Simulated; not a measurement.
Starting geometry of a relaxation: C4H5Si (intended: SMILES [C]1=CC=C[SiH2]1), positions of C3 and Si5 exchanged.

```xyz
10

C      0.7038    -1.3387    -0.2334
C     -0.5979    -1.2802    -0.4526
C      1.4009     0.3109     0.3374
C     -0.3607     1.0004     0.2011
Si    -1.1975     0.0397    -0.2073
H     -1.2237    -2.0968    -0.7791
H     -2.2613     0.1780    -0.3636
H     -0.6992     2.0031     0.4060
H      2.3328     0.9068    -0.6162
H      1.9028     0.2768     1.7077
```
Charge 0, spin multiplicity 2.

Question: Does this structure survive relaxation with PBE0/def2-TZVP, unrestricted, and what comes out?

Answer: After 10 energy evaluations the energy has fallen by 1463.8 kJ/mol and the exchange is not undone: the five-membered ring holds, with Si5 between C2 and C4 and every H on the atom it started nearest, and the bond lengths adjust to give an isomer of the intended structure. Against the start: Newly counted as bonds: C1–C3 (1.88 → 1.48 Å), C3–C4 (1.90 → 1.51 Å), C3–H9 (1.46 → 1.10 Å), C3–H10 (1.46 → 1.10 Å). The end point (Cs): minimum.

Final geometry:
```xyz
10

C      0.7908    -1.0747    -0.1434
C     -0.4269    -1.4679    -0.4699
C      1.1534     0.2933     0.2883
C     -0.0991     1.1432     0.2874
Si    -1.3646     0.1067    -0.2199
H     -0.7296    -2.4561    -0.7889
H     -2.8137     0.3268    -0.4248
H     -0.0521     2.1835     0.5738
H      1.9228     0.6955    -0.3849
H      1.6189     0.2496     1.2824
```

Another start of this set ends 62.1 kJ/mol lower at this level (the intended structure, SMILES [C]1=CC=C[SiH2]1; Cs). At the end point <S²> = 0.77. Bonds are judged by distance (1.2 times the sum of covalent radii, 1.32 for bridging hydrogen, 1.5 where pieces are held stiffly; atoms across a flat four-ring of two O, N, S or halogen bridges, and doubly bridged s-block atoms, are not joined).
